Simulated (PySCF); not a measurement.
Cards and structures have been mixed up. Pair them.

Structures:
1. `C[O+]1[AlH2-][O+](C)[AlH-]1[Cl]`
2. `N#Cc1cccc2c1C=C[SiH2]2`
3. `COC[SiH]1OCCO1`

Card P (geometry PBE0-D3(BJ)/def2-SVP):
- Rotational constants A, B, C: 1.657, 1.331, 0.849 GHz
- Static isotropic polarisability (CAM-B3LYP/def2-SVPD): 94.8 au
- 13C chemical shifts (computed TMS as zero) by class (GIAO HF/pcSseg-1): 46.9 (2 C) ppm
- Lowest singlet excitation (TDDFT CAM-B3LYP/def2-SVPD): 6.41 eV (193 nm, f = 0.000)
- Dipole moment (CAM-B3LYP/def2-SVPD): 1.26 D
- Lowest triplet excitation (Tamm–Dancoff) (TDA CAM-B3LYP/def2-SVPD): 5.97 eV

Card Q (geometry PBE0-D3(BJ)/def2-SVP):
- Rotational constants A, B, C: 3.101, 1.100, 1.051 GHz
- Static isotropic polarisability (CAM-B3LYP/def2-SVPD): 81.8 au
- Vertical ionisation energy (ΔSCF CAM-B3LYP/def2-SVPD): 10.08 eV
- 13C chemical shifts (computed TMS as zero) by class (GIAO B97-2/pcSseg-1): 67.1 (2 C), 64.0 (1 C), 62.5 (1 C) ppm
- HOMO energy (CAM-B3LYP/def2-SVPD): -9.17 eV

Card R (geometry PBE0-D3(BJ)/def2-SVP):
* Rotational constants A, B, C: 1.571, 0.878, 0.567 GHz
* Static isotropic polarisability (CAM-B3LYP/def2-SVPD): 133.7 au
* 13C chemical shifts (computed TMS as zero) by class (GIAO KT2/pcSseg-2): 153.5 (1 C), 153.4 (1 C), 134.3 (1 C), 133.1 (1 C), 132.9 (1 C), 128.9 (1 C), 125.7 (1 C), 116.2 (1 C), 108.4 (1 C) ppm
* Isotropic shieldings of nuclei other than C and H, by class (GIAO KT2/pcSseg-2): -40 (1 N), 394 (1 Si) ppm
* Point group: Cs
* Lowest triplet excitation (Tamm–Dancoff) (TDA CAM-B3LYP/def2-SVPD): 2.99 eV

Each SMILES stands for a single optimised conformer of the isolated species, non-relativistic unless stated. Electronic properties by PySCF. NMR classes are plain means over equivalent atoms (diastereotopic ones count apart unless rotation or inversion swaps them), as if these changed places fast.

Task: Which card belongs to which structure?

Result: P = 1, Q = 3, R = 2. What ties each card to its structure:
- 1 (card P), C2H9Al2ClO2, monoisotopic mass 154.0 u, 7 heavy atoms: 2 C in 1 class; an asymmetric top with C = 0.849 GHz; polarisability 94.8 au for 80 electrons; dipole 1.26 D.
- 2 (card R), C9H7NSi, monoisotopic mass 157.0 u, 11 heavy atoms: 9 C in 9 classes; point group Cs; an asymmetric top with C = 0.567 GHz, the lowest such constant on the cards; polarisability 133.7 au for 82 electrons, the largest shown.
- 3 (card Q), C4H10O3Si, monoisotopic mass 134.0 u, 8 heavy atoms: 4 C in 3 classes; the least shielded carbon (67.1 ppm) is an sp3 carbon bound to oxygen; an asymmetric top with C = 1.051 GHz, the highest such constant on the cards; polarisability 81.8 au for 72 electrons, the smallest shown.

Wall times: B97-2/pcSseg-1 NMR shielding (18 atoms), 24 s; HF/pcSseg-1 NMR shielding (16 atoms), 25 s; PBE0-D3(BJ)/def2-SVP geometry optimisation (3 runs, 16 to 18 atoms), 1.9 to 6.6 min each; KT2/pcSseg-2 NMR shielding (18 atoms), 3.7 min; TDDFT CAM-B3LYP/def2-SVPD (3 runs, 16 to 18 atoms), 2.3 to 11 min each. They ran on one thread of Arm Neoverse N1 or Arm Neoverse V2. The times give a sense of scale, and aren't a controlled comparison. The hosts were shared with other jobs.
